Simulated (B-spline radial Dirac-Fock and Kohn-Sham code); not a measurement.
Characteristic X-ray lines: Np

System: neutral neptunium, 1s2 2s2 2p6 3s2 3p6 3d10 4s2 4p6 4d10 4f14 5s2 5p6 5d10 5f4 6s2 6p6 6d3 (not the ground configuration).

These are calculated numbers from a radial finite-basis atomic code; the model is ΔSCF Dirac-Fock with Breit, self-energy and vacuum polarisation, finite nucleus, configuration average. A line energy is the difference of two single-hole energies; the list is a selection of electric-dipole transitions between resolved j subshells. Correlation energy is missing from these numbers.

```
        line  energy (keV)  wavelength (Å)
 Kβ2' (K-N3)       117.572         0.10545
Kβ2'' (K-N2)       117.326         0.10567
  Kβ1 (K-M3)       114.222         0.10855
  Kβ3 (K-M2)       113.292         0.10944
  Kα1 (K-L3)       101.055         0.12269
  Kα2 (K-L2)        97.063         0.12774
 Lγ4 (L1-O3)        22.216         0.55808
 Lγ6 (L2-O4)        21.488         0.57700
 Lγ3 (L1-N3)        21.341         0.58097
 Lγ2 (L1-N2)        21.095         0.58774
 Lγ1 (L2-N4)        20.780         0.59664
 Lγ5 (L2-N1)        20.092         0.61708
```
